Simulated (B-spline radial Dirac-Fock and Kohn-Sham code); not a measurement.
## 6p1/2 photoionisation of Es⁴⁺ near threshold

System: the Es⁴⁺ ion in the configuration [Rn] 5f9. The computed 6p1/2 threshold is 84.90 eV; without correlation, outer thresholds are uncertain by 1 to 2 eV. With an open shell the threshold is an average over the terms of the final ion.

Model: a relativistic central-field model (Hartree-Slater potential of the initial state, Latter tail, multipole expansion of the photon field, Dirac-Fock thresholds). Program: a B-spline atomic structure program. Interchannel coupling and autoionising resonances are not included, so magnitudes near threshold are approximate.

```tsv
kinetic energy (eV)	σ (Mb)	β
1.5	0.967	1.98
2.3	0.938	1.97
3.7	0.895	1.96
5.7	0.833	1.95
9.0	0.747	1.92
14.0	0.632	1.88
21.9	0.498	1.81
34.2	0.354	1.70
53.5	0.222	1.53
83.7	0.121	1.25
130.9	0.0583	0.86
204.6	0.0267	0.43
319.9	0.0124	0.04
```

The cross section shows no minimum in this range. It is largest at the lowest energy, 0.967 Mb. β ranges from 0.00 (at 400.0 eV) to 1.98.
